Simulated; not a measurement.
All-electron atom: Bk15+ in [Hg] 5f2.

Calculated with a radial shooting solver on a logarithmic mesh with Libxc functionals: Dirac Kohn-Sham, PBE, spin-unpolarised, spherical densities, point nucleus; open shells are shared between the two j in proportion to 2j + 1.

Energy parts (Ry):
part                        energy
total                  -64331.7544
kinetic                 81625.8181
electron-nucleus      -166974.6217
Hartree                 22053.5161
exchange-correlation    -1036.4669

Orbitals (lengths in bohr, moments of r in powers of bohr):
1s1/2: occ. 2; eigenvalue (Ry) -9723.482; <r^2> 0.0002239; small-component weight 1.45e-01
2s1/2: occ. 2; eigenvalue (Ry) -1870.123; <r^2> 0.003271; small-component weight 3.45e-02
2p1/2: occ. 2; eigenvalue (Ry) -1806.132; <r^2> 0.002228; small-component weight 3.46e-02
2p3/2: occ. 4; eigenvalue (Ry) -1438.457; <r^2> 0.003388; small-component weight 2.86e-02
3s1/2: occ. 2; eigenvalue (Ry) -495.4882; <r^2> 0.02121; small-component weight 1.19e-02
3p1/2: occ. 2; eigenvalue (Ry) -466.5709; <r^2> 0.01897; small-component weight 1.19e-02
3p3/2: occ. 4; eigenvalue (Ry) -380.6462; <r^2> 0.02502; small-component weight 1.01e-02
3d3/2: occ. 4; eigenvalue (Ry) -336.1787; <r^2> 0.01865; small-component weight 9.99e-03
3d5/2: occ. 6; eigenvalue (Ry) -319.3240; <r^2> 0.02024; small-component weight 9.56e-03
4s1/2: occ. 2; eigenvalue (Ry) -145.2570; <r^2> 0.09714; small-component weight 4.43e-03
4p1/2: occ. 2; eigenvalue (Ry) -132.0596; <r^2> 0.09630; small-component weight 4.32e-03
4p3/2: occ. 4; eigenvalue (Ry) -109.0076; <r^2> 0.1225; small-component weight 3.63e-03
4d3/2: occ. 4; eigenvalue (Ry) -88.41737; <r^2> 0.1200; small-component weight 3.42e-03
4d5/2: occ. 6; eigenvalue (Ry) -84.26037; <r^2> 0.1281; small-component weight 3.26e-03
4f5/2: occ. 6; eigenvalue (Ry) -57.17211; <r^2> 0.1176; small-component weight 2.92e-03
4f7/2: occ. 8; eigenvalue (Ry) -56.03698; <r^2> 0.1213; small-component weight 2.86e-03
5s1/2: occ. 2; eigenvalue (Ry) -48.40158; <r^2> 0.3963; small-component weight 1.53e-03
5p1/2: occ. 2; eigenvalue (Ry) -43.02920; <r^2> 0.4226; small-component weight 1.43e-03
5p3/2: occ. 4; eigenvalue (Ry) -37.02351; <r^2> 0.5282; small-component weight 1.20e-03
5d3/2: occ. 4; eigenvalue (Ry) -29.07363; <r^2> 0.6184; small-component weight 1.02e-03
5d5/2: occ. 6; eigenvalue (Ry) -28.12086; <r^2> 0.6550; small-component weight 9.71e-04
6s1/2: occ. 2; eigenvalue (Ry) -21.38817; <r^2> 1.439; small-component weight 5.48e-04
6p1/2: occ. 0; eigenvalue (Ry) -19.33032; <r^2> 1.598; small-component weight 5.02e-04
5f5/2: occ. 0.857143; eigenvalue (Ry) -18.92696; <r^2> 0.9146; small-component weight 6.89e-04
5f7/2: occ. 1.14286; eigenvalue (Ry) -18.73627; <r^2> 0.9363; small-component weight 6.75e-04
6p3/2: occ. 0; eigenvalue (Ry) -17.55678; <r^2> 1.916; small-component weight 4.38e-04
7s1/2: occ. 0; eigenvalue (Ry) -12.25944; <r^2> 4.000; small-component weight 2.71e-04

The highest occupied level is 5f7/2 at -254.92 eV. The configuration is held as typed, so some empty levels lie below it. The density falls to 0.001 e/bohr^3 at r = 2.19 bohr. For comparison, the ionisation energy in NIST's Atomic Spectra Database is 279 eV (theoretical). In exact Kohn-Sham theory the highest level is minus the ionisation energy, but local and semilocal functionals leave it too shallow, through self-interaction and a potential that decays too fast; potentials with the right tail come closer.

Beside tabulated values, note that spin-unpolarised runs miss the spin-polarisation part of the exchange energy of open shells.

Cost: the run behind this took 0.2 s on one thread (processor not recorded).
